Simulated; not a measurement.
Trial structure: [H3O4Si]− (intended: bonds 3 H–O, 4 O–Si), every atom displaced at random, sigma 0.20 A.

```xyz
8

O     -1.4954     0.8214     0.4296
Si    -0.5785     0.1305     0.1582
O     -0.3851    -1.2165    -1.0208
O      1.1238     0.9372    -1.0098
O      0.8583    -0.4212     1.1982
H     -1.3532    -0.9170    -1.1834
H      1.3509     1.6680    -0.1555
H      0.4793    -1.0024     1.5835
```
Charge -1, spin multiplicity 1.

Task: What does the optimisation end at, by PBE0/def2-TZVPD, restricted as run?

Result: After 20 energy evaluations the energy has fallen by 1164.3 kJ/mol and the intended bonds are there. Against the start: Newly counted as bonds: Si2–O4 (2.22 → 1.68 Å). The end point (C3): minimum.

Final geometry:
Bonds (Å): O1–Si2 1.558, Si2–O3 1.685, Si2–O4 1.685, Si2–O5 1.685, O3–H6 0.959, O4–H7 0.959, O5–H8 0.959; angles (°): O1–Si2–O3 115.2, O1–Si2–O4 115.2, O1–Si2–O5 115.2, O3–Si2–O4 103.2, O3–Si2–O5 103.2, O4–Si2–O5 103.2, Si2–O3–H6 106.9, Si2–O4–H7 106.9, Si2–O5–H8 106.9.

Bonds are judged by distance (1.2 times the sum of covalent radii, 1.32 for bridging hydrogen, 1.5 where pieces are held stiffly; atoms across a flat four-ring of two O, N, S or halogen bridges, and doubly bridged s-block atoms, are not joined).
